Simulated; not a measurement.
**One elementary step**

Start structure (CH$_{6}$F$_{2}$Si, singlet), relaxed at PBE0-D4/def2-TZVP:

```
atom    x (Å)    y (Å)    z (Å)
 Si1  -0.0536  -1.7263  -0.9438
  H2   1.0345  -1.3610  -0.0189
  F3   0.5814  -2.0682  -2.3564
  F4  -0.7600  -3.0365  -0.3963
  H5  -1.0809  -0.6861  -1.1332
  H6   0.8598   1.1535   1.3645
  C7   0.0559   1.7741   0.9693
  H8   0.0669   2.7414   1.4706
  H9  -0.9033   1.2876   1.1454
 H10   0.1992   1.9214  -0.1011
```

The step: SiH₂F₂ ([F][SiH2][F]) + CH₄ → CH₄F₂Si ([CH3][SiH]([F])[F]) + H₂; bonds formed: Si1–C7, H2–H6; bonds broken: Si1–H2, H6–C7. Program: an electronic-structure code. Basis: def2-TZVPP and def2-QZVPP. Cores are frozen in the correlated methods. Extrapolation: Hartree–Fock as exp(−7.88 √X), correlation as X^−2.97. Energies below are by CCSD(T) at an estimated basis limit (MP2 extrapolated from triple and quadruple zeta, plus CCSD(T) − MP2 in triple zeta).

Q: What are the electronic barrier and the energy of the step, from the start structure to the end structure? (Judge from chemistry; the value comes from the calculation.)

A: By the calculation: Barrier 74.00 kcal/mol; step energy 2.64 kcal/mol (uphill); reverse barrier, their difference, 71.35 kcal/mol. Barrier and step energy count from the start structure, the reverse barrier from the end structure.

The saddle point: One imaginary mode of 1432i cm⁻¹.
| pair | start (Å) | saddle (Å) | end (Å) |
| --- | --- | --- | --- |
| Si1–C7 | 3.99 | 2.13 | 1.84 |
| H2–H6 | 2.88 | 1.11 | 0.75 |
| Si1–H2 | 1.47 | 1.66 | 3.68 |
| H6–C7 | 1.09 | 1.39 | 3.79 |

Zero-point energy (harmonic, PBE0-D4): ZPE is 42.83 kcal/mol at the start and 42.02 kcal/mol at the saddle, so the barrier goes from 74.00 to 73.18 kcal/mol.

The T1 diagnostic stays at or below 0.013.

Labels in which every atom is bracketed show which atoms are joined, not bond orders.

For scale, one of the runs: CCSD(T)/def2-TZVPP, 219 basis functions (an equivalent command: `dft run in.yaml --threads 4`). Time: 60 s of wall clock on 4 CPU threads; the host was shared. Peak host memory: 3.4 GiB.
